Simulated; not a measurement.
Values are calculated unless marked as measured or tabulated.
Species: No61+. Configuration: [Kr] 4d5. Code: a radial shooting solver on a logarithmic mesh with Libxc functionals. Model: non-relativistic Kohn-Sham, LB94 model potential, spin-polarised, spherical densities, point nucleus; open shells are filled with parallel spins first (spin-orbit coupling, left out, can overturn this in heavy ions); relativity is left out, which matters for an element this heavy.

Unscreened Slater integrals over Kohn-Sham orbitals (eV). They are taken over the spin-up orbitals.

F0(4d,4d): 89.535
F2(4d,4d): 45.636
F4(4d,4d): 31.172
F0(4d,4p): 87.052
F2(4d,4p): 44.321
G1(4d,4p): 52.825
G3(4d,4p): 34.445
F0(4d,4s): 86.132
G2(4d,4s): 39.779
F0(4d,3d): 113.93
F2(4d,3d): 35.011
F4(4d,3d): 17.802
G0(4d,3d): 10.717
G2(4d,3d): 14.023
G4(4d,3d): 11.194
F0(4p,4p): 85.139
F2(4p,4p): 44.368
F0(4p,4s): 84.305
G1(4p,4s): 56.386
F0(4p,3d): 108.17
F2(4p,3d): 30.890
G1(4p,3d): 9.8579
G3(4p,3d): 9.9939
F0(4s,4s): 83.569
F0(4s,3d): 105.92
G2(4s,3d): 9.2102
F0(3d,3d): 201.50
F2(3d,3d): 104.31
F4(3d,3d): 67.503

Derived for the open shells (J is the average intra-shell exchange parameter used in DFT+U). 4d: Racah B = F2/49 - 5 F4/441 = 0.5779 eV, C = 35 F4/441 = 2.474 eV, C/B = 4.28, F4/F2 = 0.683, J = (F2 + F4)/14 = 5.486 eV.

Time and hardware: the run behind this needed 0.13 s of wall time on one thread (processor not recorded).
